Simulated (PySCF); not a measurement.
## Fr: ionisation energy

Fr [Rn] 7s1 (2S) → Fr⁺ [Rn] (1S), as a difference of total energies. Computed with PySCF 2.14 in aug-cc-pVDZ-X2C, with the spin-free X2C one-electron Hamiltonian (Gaussian nucleus). The calculations carry no spin-orbit coupling.

```json
{"method": "UHF", "ionisation energy (eV)": "3.578"}
{"method": "LDA", "ionisation energy (eV)": "4.242"}
{"method": "PBE", "ionisation energy (eV)": "4.104"}
{"method": "PBE0", "ionisation energy (eV)": "4.028"}
{"method": "r2SCAN", "ionisation energy (eV)": "3.918"}
{"method": "TPSSh", "ionisation energy (eV)": "3.875"}
{"method": "MN15", "ionisation energy (eV)": "4.027"}
{"method": "r2SCAN0", "ionisation energy (eV)": "3.949"}
```

For comparison: 4.073 eV (measured; NIST Atomic Spectra Database, ionization energies).
